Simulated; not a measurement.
Saddle point of CH$_{7}$NO$_{2}$Si, closed shell (CH₅NOSi ([NH2][C]([O])[SiH3]) + H₂O → CH₅NOSi ([NH][C]([OH])[SiH3]) + H₂O; bonds formed: H1–O7, O5–H6; bonds broken: H1–N2, H6–O7), PBE0-D4/def2-TZVP structure:

```
atom    x (Å)    y (Å)    z (Å)
  H1  -0.7364   1.5825  -0.7010
  N2  -0.7233   0.7994   0.3363
  C3   0.0464  -0.2067   0.0268
 Si4   0.4189  -1.6697   1.1913
  O5   0.6091  -0.2570  -1.1287
  H6   0.2351   0.7383  -1.6842
  O7  -0.4054   1.7798  -1.8331
  H8  -1.1462   0.7870   1.2511
  H9  -0.0575  -2.9189   0.5513
 H10  -0.2926  -1.4471   2.4780
 H11   1.8823  -1.7332   1.4203
 H12   0.1694   2.5455  -1.9081
```

Energies are electronic, without zero-point energy. Barriers and step energies count from the start structure reached by relaxing down the imaginary mode; all methods use the PBE0-D4 structures, on which another method's saddle can fall below an end. Program: an electronic-structure code. Basis: def2-TZVPP, with def2-QZVPP for the basis limit. Cores are frozen in the correlated methods. B3LYP uses VWN-RPA correlation. Extrapolation: Hartree–Fock as exp(−7.88 √X), correlation as X^−2.97.

```csv
method,barrier (eV),step energy (eV)
SPW92,?,0.327
PBE-D4,0.667,0.402
BLYP-D4,0.809,0.423
r2SCAN-D4,0.739,0.417
B97M-V,0.998,0.429
PBE0-D4,?,0.404
B3LYP-D4,0.901,0.424
r2SCAN0-D4,0.843,0.412
BHLYP-D4,1.077,0.432
CAM-B3LYP-D4,0.888,0.414
wB97X-V,0.925,0.413
wB97M-V,0.933,0.384
B2PLYP,0.921,0.416
PBE-QIDH,0.877,0.395
RPA on PBE,?,0.351
HF,1.525,0.491
MP2,0.850,0.368
CCSD,1.025,0.363
CCSD(T),0.920,0.347
```

(1) Fill in the withheld barriers. (Judge from chemistry; the value comes from the calculation.)

The T1 diagnostic stays at or below 0.016.

Answers

(1) By the calculation: RPA on PBE 0.894; SPW92 0.311; PBE0-D4 0.803 eV. Each is the energy of the saddle less that of the start structure, by the same method.

For comparison, the barrier by CCSD(T) at an estimated basis limit (MP2 extrapolated from triple and quadruple zeta, plus CCSD(T) − MP2 in triple zeta) is 0.940 eV.

Labels in which every atom is bracketed show which atoms are joined, not bond orders.

For scale, one of the runs: CCSD(T)/def2-TZVPP, 264 basis functions, launched by `dft run in.yaml --threads 8 --pin off --events-out ev --progress --plain --max-ram 19148MiB`. Hardware: 8 CPU threads of an Intel Xeon 6975P-C, shared host. Wall time 23 s; peak host memory 7.3 GiB.
